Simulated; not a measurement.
Reactions of `[AlH2][SiH3]`.

Program: an electronic-structure code. Geometries: PBE0-D4/def2-TZVP. ΔE: electronic, gas phase. CCSD(T)/CBS is the MP2 limit (def2-TZVPP, def2-QZVPP) plus CCSD(T) − MP2 in def2-TZVPP, frozen cores. This one scheme is used for every species. Functionals use def2-TZVPP. For Br, Se outer-core shells are correlated without core-valence functions, which leaves a few kJ/mol of doubt a bond. Scalar relativity is left out up to krypton. One conformer a species, not always the lowest. Close contacts that the SMILES don't draw, and that count in the energies: H···Al 1.82 Å in `[AlH2][SiH2][O][AlH][SiH3]`.

| reaction | PBE0-D4 (kcal/mol) | CCSD(T)/CBS(def2) (kcal/mol) |
| --- | --- | --- |
| `[AlH2][SiH3]` + `N[SiH2]S` → `[SiH3]N[SiH2]S` + `[AlH3]` | -9.0 | -12.5 |
| `[AlH2][SiH3]` + `[AlH2][SH]` → `[AlH2][S][SiH3]` + `[AlH3]` | -11.0 | -13.1 |
| `[AlH2][SiH3]` + `O=CO` → `O=CO[SiH3]` + `[AlH3]` | -12.6 | -17.5 |
| `[AlH2][SiH3]` + `NC[SeH]` → `NC[Se][SiH3]` + `[AlH3]` | -13.5 | -15.4 |
| `[AlH2][SiH3]` + `[AlH2][SiH2]O[SiH3]` → `[AlH2][SiH2][O][AlH][SiH3]` + SiH₄ | -32.1 | -28.1 |
| `[AlH2][SiH3]` + HBr → `[AlH2][Br]` + SiH₄ | -37.2 | -40.2 |

Largest T1 diagnostic: 0.016, for `O=CO`.

Wall times of runs on species here (2 to 13 atoms): PBE0-D4/def2-TZVPP single point (15 runs), 0.35 to 7 s each; PBE0-D4/def2-TZVP vibrational analysis (13 runs), 3.5 s to 5 min each. They ran on 2 to 4 threads of various AMD EPYC, Arm Neoverse and Intel Xeon processors (where recorded). Some hosts were shared, and the program was a development build.
